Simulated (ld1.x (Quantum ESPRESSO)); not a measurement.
## Building the PAW potential for nickel (PBE, scalar-relativistic).

- Element: Ni (Z = 28)
- Generator: ld1.x (Quantum ESPRESSO) 7.5
- Type: PAW
- Functional: PBE
- Relativity: scalar-relativistic
- Frozen core: [Ne]
- Valence charge: 18
- Reference configuration: 3s2 3p6 3d8 4s1.75 4p0.25
- Partial waves: 3s (bound): rcut 1.00, rcutus 1.15 bohr; 4s (bound): rcut 1.00, rcutus 1.15 bohr; 3p (bound): rcut 1.10, rcutus 1.25 bohr; 4p (bound): rcut 1.10, rcutus 1.25 bohr; 3d (bound): rcut 1.30, rcutus 1.50 bohr; 3d channel at 0.35 Ry: rcut 1.30, rcutus 1.50 bohr
- Local potential: all-electron potential smoothed inside 0.95 bohr (lloc = -1)
- Core correction: a·sin(br)/r model core inside 0.90 bohr
- Augmentation charge: BESSEL, radius 0.75 bohr

All-electron outer shells of the reference configuration (PBE, scalar-relativistic, ld1.x):

```json
{"shell": "2s", "level (eV)": "-982.35", "outermost node (bohr)": "0.07", "outermost maximum (bohr)": "0.21"}
{"shell": "2p", "level (eV)": "-845.20", "outermost node (bohr)": "–", "outermost maximum (bohr)": "0.16"}
{"shell": "3s", "level (eV)": "-111.60", "outermost node (bohr)": "0.30", "outermost maximum (bohr)": "0.64"}
{"shell": "3p", "level (eV)": "-71.93", "outermost node (bohr)": "0.27", "outermost maximum (bohr)": "0.65"}
{"shell": "3d", "level (eV)": "-9.40", "outermost node (bohr)": "–", "outermost maximum (bohr)": "0.63"}
{"shell": "4s", "level (eV)": "-5.99", "outermost node (bohr)": "0.92", "outermost maximum (bohr)": "2.21"}
{"shell": "4p", "level (eV)": "-1.49", "outermost node (bohr)": "1.00", "outermost maximum (bohr)": "3.14"}
```

**Question.** Is the overlap operator S = 1 + Σ q|β⟩⟨β| positive definite (Bessel basis up to 400 Ry)?

**Answer.** No: its lowest eigenvalue is -0.878, in the p channel, so the generalised eigenproblem breaks down once the basis is large enough.

**Question.** Tests: 3s2 3p6 3d8 4s2 4p0; 3s2 3p6 3d8 4s1 4p0; 3s2 3p6 3d8 4s0 4p0; 3s2 3p6 3d8 4s0 4p1; 3s1 3p6 3d8 4s2 4p0; 3s2 3p6 3d8 4s1.5 4p0; 3s2 3p6 3d8 4s1 4p1. Which has the largest error in its energy relative to the reference configuration, and how large is it?

**Answer.** 3s1 3p6 3d8 4s2 4p0, with +16 meV (all-electron minus pseudo) on +118.28 eV.

The ghost test of this file was not conclusive. Its overlap operator is not positive definite in a basis up to 400 Ry (lowest eigenvalue p -0.88), so the file is unfit for use: the generalised eigenproblem breaks down once the basis is large enough, and its test numbers describe a broken file.

The run behind this took 2.1 s of wall time on one thread (processor not recorded).
